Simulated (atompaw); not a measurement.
How hard is this aluminium (Al) PAW (atompaw) potential?

aluminium, PAW, made with atompaw 4.2.0.5 (PBE, scalar-relativistic). Core [Ne], reference 3s1.5 3p1.5. Waves: 3s (bound): rc 2.15 bohr; 3s channel at 0.8 Ry: rc 2.15 bohr; 3p (bound): rc 2.15 bohr; 3p channel at 0.45 Ry: rc 2.15 bohr. Local part: troulliermartins scheme with l = 2 at -0.5 Ry, radius 2.00 bohr. Core correction: smooth core density matched at 1.75 bohr. Augmentation charge: besselshape compensation charge, radius 2.05 bohr; PAW radius 2.15 bohr; waves and projectors: custom rrkj vanderbiltortho.

The pseudo-atom Hamiltonian at the reference potential is diagonalised in spherical Bessel functions j_l(qr) that vanish at 20 bohr, with q² up to the cutoff. All-electron valence levels (Ry): 3s -0.6013, 3p -0.2234.

Q: How do the lowest levels (Ry) of each channel move with the cutoff, and are there ghosts?

A:

```
cutoff (Ry)     s #1     p #1    d #1    d #2    f #1  Σ f·Δε (mRy)
          8  -0.6012  -0.2233  0.0425  0.1205  0.1017           0.4
         10  -0.6012  -0.2233  0.0424  0.1202  0.1017           0.3
         12  -0.6012  -0.2234  0.0423  0.1200  0.1017           0.2
        400  -0.6013  -0.2234  0.0422  0.1196  0.1017           0.0
```

Result: no extra level below or beside the all-electron valence levels (s, p, d, f tested); 10 mRy is reached at 6 Ry and 1 mRy at 8 Ry.

Time and hardware: the atompaw run behind this took 4.4 s of wall time on one thread (processor not recorded).
